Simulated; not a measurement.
`BC[CH2][SbH2]` and `CC[CH2][SbH2]` differ in one atom or group.

PBE0-D4/def2-TZVP geometries, multiplicity 1. Each molecule was computed in one conformer, which needn't be the lowest.

Elements past krypton have def2 core potentials.  Spin–orbit coupling is left out; it splits and shifts lone-pair levels of the heavy atoms by tenths of an eV.

```json
{"property": "LUMO energy (ωB97M-V/def2-TZVPP) / eV", "`BC[CH2][SbH2]`": "0.33"}
{"property": "size of the dipole moment (PBE/def2-TZVPP) / D", "`BC[CH2][SbH2]`": "0.82"}
{"property": "HOMO energy (B3LYP/def2-TZVPP) / eV", "`BC[CH2][SbH2]`": "-6.81"}
{"property": "HOMO energy (PBE0/def2-TZVPP) / eV", "`BC[CH2][SbH2]`": "-6.97"}
{"property": "HOMO–LUMO gap (PBE/def2-TZVPP) / eV", "`BC[CH2][SbH2]`": "3.66"}
{"property": "HOMO energy (ωB97M-V/def2-TZVPP) / eV", "`BC[CH2][SbH2]`": "-9.02"}
```

(1) Give the same properties after the change, and the shifts. (Best estimate.)

Answers

(1) Computed: 
```json
{"property": "LUMO energy (ωB97M-V/def2-TZVPP) / eV", "`CC[CH2][SbH2]`": "1.39", "shift": "1.06"}
{"property": "size of the dipole moment (PBE/def2-TZVPP) / D", "`CC[CH2][SbH2]`": "0.91", "shift": "0.09"}
{"property": "HOMO energy (B3LYP/def2-TZVPP) / eV", "`CC[CH2][SbH2]`": "-6.72", "shift": "0.09"}
{"property": "HOMO energy (PBE0/def2-TZVPP) / eV", "`CC[CH2][SbH2]`": "-6.89", "shift": "0.08"}
{"property": "HOMO–LUMO gap (PBE/def2-TZVPP) / eV", "`CC[CH2][SbH2]`": "4.97", "shift": "1.31"}
{"property": "HOMO energy (ωB97M-V/def2-TZVPP) / eV", "`CC[CH2][SbH2]`": "-8.98", "shift": "0.04"}
```

With PBE0 the HOMO rises by 0.08 eV and the LUMO rises by 1.28 eV, so the gap widens by about 1.20 eV. PBE moves the HOMO by 0.13 eV and ωB97M-V by 0.04 eV. Dipoles are sizes alone; their direction can turn.

B3LYP here is the variant with VWN-RPA as its local correlation; programs differ in this.

Positive LUMOs are unbound, so they and the gaps depend on the basis.

Wall times of runs on species here (12 to 13 atoms): PBE0-D4/def2-TZVPP single point (2 runs), 3 to 4 s each; B97M-V/def2-TZVPP single point, 11 s; wB97M-V/def2-TZVPP single point (2 runs), 13 to 15 s each; PBE0-D4/def2-TZVP relaxation (2 runs), 28 to 32 s each; PBE0-D4/def2-TZVP vibrational analysis, 2.8 min. They ran on 4 threads of Arm Neoverse V1 or Intel Xeon Platinum 8259CL. The hosts were shared, so the times are rough. The program was a development build.
